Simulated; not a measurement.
## Which is lower?

Two relaxed structures of C3H5B, closed shell (PBE0-D4/def2-TZVP; forces vanish, vibrations not checked).

A:

```tsv
atom	x (Å)	y (Å)	z (Å)
B1	-0.6818	0.2380	0.0240
C2	-1.9362	-0.0235	0.5393
C3	0.6958	0.4853	-0.5403
C4	1.7239	-0.2984	-0.1968
H5	-2.5102	-0.9005	0.2569
H6	-2.4219	0.6318	1.2555
H7	0.8581	1.2566	-1.2903
H8	2.7051	-0.1949	-0.6515
H9	1.6099	-1.0821	0.5450
```

B:

| atom | x (Å) | y (Å) | z (Å) |
| --- | --- | --- | --- |
| B1 | -1.6538 | -0.5790 | 0.6872 |
| C2 | -0.8812 | 0.3890 | 0.0753 |
| C3 | 0.4914 | 0.5512 | -0.3634 |
| C4 | 1.4740 | -0.3446 | -0.2527 |
| H5 | -2.4001 | -1.3272 | 1.2003 |
| H6 | -1.5450 | 1.2476 | -0.1034 |
| H7 | 0.7260 | 1.5053 | -0.8274 |
| H8 | 2.4700 | -0.1232 | -0.6147 |
| H9 | 1.3187 | -1.3191 | 0.1987 |

Basis: def2-TZVPP; cores frozen in the correlated methods. B3LYP uses VWN-RPA correlation.

(1) Which structure is lower at CCSD(T), and by how much? (An estimate is asked for; the value comes from the calculation.)

The T1 diagnostic stays at or below 0.014. The restricted Hartree–Fock reference is unstable towards an unrestricted one at one or more of these structures.

Results:

(1) The calculation gives: A, by 55.2 kJ/mol (electronic energy, against the other). By their contacts, A is C₃H₅B ([CH2][B][CH][CH2]) and B is C₃H₅B ([BH][CH][CH][CH2]).

All methods give the same order:

```csv
method,E(B) − E(A) (kJ/mol)
PBE-D4,52.3
r2SCAN-D4,53.5
PBE0-D4,53.7
B3LYP-D4,54.4
wB97M-V,57.0
HF,60.0
MP2,53.6
CCSD,56.1
CCSD(T),55.2
```

Labels in which every atom is bracketed show which atoms are joined, not bond orders.

For scale, one of the runs: CCSD(T)/def2-TZVPP, 194 basis functions, launched by `dft run in.yaml --threads 2 --pin off --events-out ev --progress --plain --max-ram 4352MiB`. The run took 38 s on 2 CPU threads of an Intel Xeon Platinum 8259CL (shared host), with 2.3 GiB of host memory at its peak.
